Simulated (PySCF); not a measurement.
Ligand series Ni2+ H2O-NH3. Gas-phase values, no solvent. One relaxed conformer stands for each flexible species; it need not be the lowest. Multiplicities are imposed: all species here are triplets, the usual ground state of octahedral Ni2+.

The highest occupied spin orbital from two functionals at the same geometries (PBE-D3(BJ)/def2-SVP), both in PySCF: PBE-D3(BJ)/def2-TZVP and TPSSh-D3(BJ)/def2-TZVP. 

| species | PBE-D3(BJ)/def2-TZVP (eV) |
|---|---|
| 2 of 6 H2O replaced by NH3, multiplicity 3 ([Ni(H2O)4(NH3)2]2+) | -13.94 |
| 4 of 6 H2O replaced by NH3, multiplicity 3 ([Ni(H2O)2(NH3)4]2+) | -12.93 |
| 5 of 6 H2O replaced by NH3, multiplicity 3 ([Ni(H2O)(NH3)5]2+) | -12.82 |

### Question
What does TPSSh-D3(BJ)/def2-TZVP give for each?

### Answer

- 2 of 6 H2O replaced by NH3, multiplicity 3 ([Ni(H2O)4(NH3)2]2+): -15.06
- 4 of 6 H2O replaced by NH3, multiplicity 3 ([Ni(H2O)2(NH3)4]2+): -14.01
- 5 of 6 H2O replaced by NH3, multiplicity 3 ([Ni(H2O)(NH3)5]2+): -13.95
Over these rows, drawn at random from the members with no instability flagged (it was tested for open shells, ions and some series alone), PBE minus TPSSh-D3(BJ): mean +1.11 eV, from +1.08 eV to +1.12 eV.
